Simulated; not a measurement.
`C[Si](C)(C)[CH2][In]([Cl])[Cl]` at its PBE0-D4/def2-TZVP geometry, where that method's forces vanish. Total charge 0; spin multiplicity 1. In takes the def2 core potential.

```xyz
19

C     2.0374   -0.9690   -0.7086
Si    0.5283   -0.0789   -0.0499
C     0.0378    1.2989   -1.2268
C     0.8634    0.6258    1.6485
C    -0.9054   -1.2946    0.0746
In   -2.7467   -0.2588    0.2825
Cl   -4.4988   -0.3094   -1.2446
Cl   -3.2118    1.1931    2.0444
H     1.8524   -1.3782   -1.7052
H     2.8904   -0.2882   -0.7793
H     2.3234   -1.7963   -0.0540
H    -0.7675    1.9196   -0.8172
H     0.8810    1.9688   -1.4165
H    -0.2944    0.9074   -2.1926
H     1.1639   -0.1584    2.3486
H    -0.0216    1.1198    2.0596
H     1.6694    1.3636    1.6105
H    -1.0040   -1.9167   -0.8182
H    -0.7972   -1.9485    0.9442
```

Problem. What forces (eV/Å) does B3LYP-D4/def2-TZVPP give on these atoms? (An estimate is asked.)

Solution. Computed: 
```
C1   0.085 -0.050 -0.038
Si2  0.018 -0.003 -0.001
C3  -0.020  0.092 -0.067
C4   0.005  0.048  0.097
C5   0.187 -0.226 -0.026
In6  0.024 -0.088  0.011
Cl7 -0.239 -0.005 -0.212
Cl8 -0.055  0.193  0.234
H9   0.024  0.013  0.047
H10 -0.031 -0.044 -0.002
H11 -0.001  0.035 -0.041
H12  0.042 -0.035 -0.038
H13 -0.047 -0.027  0.000
H14  0.014  0.034  0.046
H15 -0.013  0.047 -0.021
H16  0.064 -0.026 -0.011
H17 -0.037 -0.033  0.017
H18  0.001  0.037  0.077
H19 -0.020  0.037 -0.072
```

B3LYP here is the variant with VWN-RPA as its local correlation; programs differ in this.

Wall-clock times of runs on this molecule (19 atoms): PBE0-D4/def2-TZVPP single point, 4.2 s; B3LYP-D4/def2-TZVPP single point, 23 s; PBE0-D4/def2-TZVP relaxation, 47 s. They ran on one NVIDIA H100 GPU, with 4 threads of AMD EPYC 7R13. The hosts and some GPUs were shared with other jobs. The program was a development build.
